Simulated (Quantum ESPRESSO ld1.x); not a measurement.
The numbers below are computed, except where a source is named.
Task: The aim is neutral curium in [Rn] 5f7 6d1 7s2. What will ld1.x (Quantum ESPRESSO 7.5) do with this input?

```
 &input
    zed=104.0,
    iswitch=1,
    rel=2,
    dft='PZ',
    config='[Rn] 5f7 6d1 7s2',
    lsmall=.true.,
    prefix='ld1',
    max_out_wfc=37,
    file_charge='ld1.rho',
 /
```

Result: Refused. The program stops in ld1_readin with "wrong nuclear charge zed: 104.00": zed must lie above 0 and at most 103.

Output (excerpt):

```
     Program LD1 v.7.5 starts

 %%%%%%%%%%%%%%%%%%%%%%%%%%%%%%%%%%%%%%%%%%%%%%%%%%%%%%%%%%%%%%%%%%%%%%%%%%%%%%
     Error in routine ld1_readin (1):
     wrong nuclear charge zed: 104.00
 %%%%%%%%%%%%%%%%%%%%%%%%%%%%%%%%%%%%%%%%%%%%%%%%%%%%%%%%%%%%%%%%%%%%%%%%%%%%%%

     stopping ...
```

Run on one thread of a shared host, so times are rough (Intel(R) Xeon(R) Processor @ 2.60GHz): 0.5 s of CPU time, 0.53 s wall.
